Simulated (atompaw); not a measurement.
**Rh: PAW (atompaw) pseudisation with PBE, scalar-relativistic reference atom.**

atompaw 4.2.0.5 input, output lines left out:

```
Rh 45
GGA-PBE scalarrelativistic loggrid 1500 logderivrange -3 5 201
5 5 4 0 0 0
5 0 0
5 1 0
4 2 8
0 0 0
c
c
c
c
v
c
c
c
v
c
v
2
3.00 2.30 2.20 1.90
y
0.35
n
y
0.55
n
y
3
n
custom polynom gramschmidtortho besselshape
3 0 troulliermartins
3.00
2.95
3.00
3.00
1.45
1.45
```

Question: Does the generator finish with these settings?

Answer: No. atompaw 4.2.0.5 stopped with "atompaw: The overlap operator has at least one negative eigenvalue!": the overlap operator built from these waves and projectors is not positive definite.

Run time: the atompaw run behind this lasted 7.2 s of wall time on one thread (processor not recorded).
